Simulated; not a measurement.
The numbers below are computed, except where a source is named.
Initial-state core-level shifts of neutral dubnium when its valence configuration changes from [Rn] 5f14 6d3 7s2. Code: a radial shooting solver on a logarithmic mesh with Libxc functionals. Model: scalar-relativistic Kohn-Sham, PBE, spin-unpolarised, spherical densities, point nucleus. Shifts are changes of the shell-averaged eigenvalues in eV (positive: less bound).

[
 {"valence": "5f13 6d4 7s2", "2s": "-6.834", "3d": "-7.320", "5s": "-6.950", "6s": "-3.995"},
 {"valence": "5f14 6d2.5 7s2 7p0.5", "2s": "-1.525", "3d": "-1.521", "5s": "-1.520", "6s": "-1.540"},
 {"valence": "5f14 6d3 7s1.5 7p0.5", "2s": "-0.975", "3d": "-0.975", "5s": "-0.977", "6s": "-0.974"},
 {"valence": "5f14 6d3.5 7s1 7p0.5", "2s": "-0.474", "3d": "-0.479", "5s": "-0.483", "6s": "-0.456"},
 {"valence": "5f14 6d4 7s1", "2s": "+0.862", "3d": "+0.855", "5s": "+0.852", "6s": "+0.902"},
 {"valence": "5f14 6d3 7s1 7p1", "2s": "-1.899", "3d": "-1.900", "5s": "-1.905", "6s": "-1.899"},
 {"valence": "5f13 6d2.5 7s2 7p1.5", "2s": "-11.902", "3d": "-12.366", "5s": "-11.977", "6s": "-9.041"},
 {"valence": "5f14 6d2 7s2 7p1", "2s": "-3.111", "3d": "-3.099", "5s": "-3.095", "6s": "-3.136"},
 {"valence": "5f12 6d3 7s2 7p2", "2s": "-21.053", "3d": "-22.045", "5s": "-21.148", "6s": "-14.950"}
]

Timing: 10 timed runs behind this took 0.29 to 0.32 s of wall time each (median 0.3 s), on one thread of Arm Neoverse N1. The hosts were shared with other jobs.
